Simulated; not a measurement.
Polarisability of neutral americium, [Rn] 5f7 7s2, at imaginary frequency. All-electron calculation, scalar-relativistic Kohn-Sham, LDA (Slater exchange, VWN5 correlation), spin-polarised, spherical densities, finite nucleus; open shells are filled with parallel spins first (spin-orbit coupling, left out, can overturn this in heavy ions); Fermi nuclear charge, rms radius 5.9048 fm. Program: a radial shooting solver on a logarithmic mesh with Libxc functionals. Response by self-consistent Sternheimer equations with the Hartree and adiabatic LDA kernel, the relativistic mass of each level held fixed and spin-orbit coupling left out.

w (hartree),alpha1(iw) (bohr^3)
0.00266,136.8
0.0143,135.3
0.0360,127.6
0.0697,108.1
0.118,79.48
0.186,52.01
0.280,32.41
0.413,20.35
0.605,13.14
0.892,8.538
1.35,5.325
2.12,3.019
3.59,1.463
6.94,0.5397
17.5,0.1188

Static values: alpha1 = 136.9 bohr^3 (20.29 angstrom^3; uncoupled 265.5). Recommended static value: 131 bohr^3 (Schwerdtfeger and Nagle, 2023 table).

Cost: the calculation behind this took 4.3 s (wall time) on one thread (processor not recorded).
